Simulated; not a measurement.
Problem. All-electron atom: neutral hassium in [Rn] 5f14 6d5 7s2 7p1 (not the ground configuration). Calculated with a radial shooting solver on a logarithmic mesh with Libxc functionals: scalar-relativistic Kohn-Sham, r2SCAN, spin-unpolarised, spherical densities, finite nucleus; meta-GGA in the generalised Kohn-Sham scheme; Fermi nuclear charge, rms radius 5.97 fm (estimated from 0.836 A^(1/3) + 0.57 fm). Some entries of the table are withheld. Estimate them.

orbital  occ.  eigenvalue (eV)  <1/r> (bohr^-1)
1s          2        -174305.2            170.6
2s          2        -34899.80            40.33
2p          6        -26887.24            29.85
3s          2        -9273.831              (1)
3p          6        -7118.583            11.66
3d         10        -5702.004            10.55
4s          2        -2600.440            6.350
4p          6        -1900.473            5.277
4d         10              (2)            4.731
4f         14              (3)            4.375
5s          2        -648.4572            2.971
5p          6        -420.0873            2.469
5d         10              (4)            2.101
6s          2        -110.3081            1.318
6p          6         -52.1161            1.012
5f         14         -47.7204              (5)
7s          2         -10.0516           0.4734
6d          5          -8.1595           0.6523
7p          1          -2.0846           0.2913

Solution. 
(1) 3s <1/r> (bohr^-1): 14.51
(2) 4d eigenvalue (eV): -1358.384
(3) 4f eigenvalue (eV): -840.4310
(4) 5d eigenvalue (eV): -226.2541
(5) 5f <1/r> (bohr^-1): 1.630

The run behind this took 0.18 s (wall time) on one thread (processor not recorded).
